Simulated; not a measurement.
Reactions of C2H9BOSi (`B[SiH](C)CO`).

Program: an electronic-structure code. Geometries: PBE0-D4/def2-TZVP. ΔE: electronic, gas phase. CCSD(T)/CBS adds triple-zeta CCSD(T) − MP2 to the extrapolated MP2 energy (def2 sets, frozen cores). This one scheme is used for every species, atoms too. Open shells (•) are unrestricted, without spin–orbit coupling. Spin–orbit coupling would lower the free atoms: a little for B, C, O, Si. One conformer a species, not always the lowest. Close contacts that the SMILES don't draw, and that count in the energies: O···B 1.68 Å in `BCO`.

```csv
reaction,MP2/CBS(def2) (eV)
`B[SiH](C)CO` → `BC(O)[SiH2]C`,-0.56
`B[SiH](C)CO` + CH₃SH → `CSCO` + `B[SiH2]C`,0.02
`B[SiH](C)CO` → `BCO` + `C[SiH]`,2.06
`B[SiH](C)CO` + CH₄ → `C[SiH](C)CO` + BH₃,-0.21
`B[SiH](C)CO` + H–F → `C[SiH](F)CO` + BH₃,-1.73
`B[SiH](C)CO` + H–F → `B[SiH](C)CF` + H₂O,0.02
`B[SiH](C)CO` + H₂ → `B[SiH2]C` + CH₃OH,-0.33
`B[SiH](C)CO` → B• + 2 C• + 9 H• + O• + Si•,51.84
`B[SiH](C)CO` + H₂S → `B[SiH](C)S` + CH₃OH,-0.89
`B[SiH](C)CO` + H₂ → `B[SiH](C)C` + H₂O,-1.45
```

(1) Give the CCSD(T)/CBS values in the same order. (Estimate.)

Largest T1 diagnostic: 0.014, for B•.

Results:

(1) Computed: -0.50, 0.04, 1.96, -0.14, -1.67, -0.02, -0.38, 51.42, -0.83, -1.42 eV.

Wall times of runs on species here (2 to 15 atoms): PBE0-D4/def2-TZVP relaxation (19 runs), 0.15 s to 1.8 min each; PBE0-D4/def2-TZVP vibrational analysis (15 runs), 0.15 s to 5.8 min each. They ran on 2 to 4 threads of various AMD EPYC, Arm Neoverse and Intel Xeon processors (where recorded). Some hosts were shared, and the program was a development build.
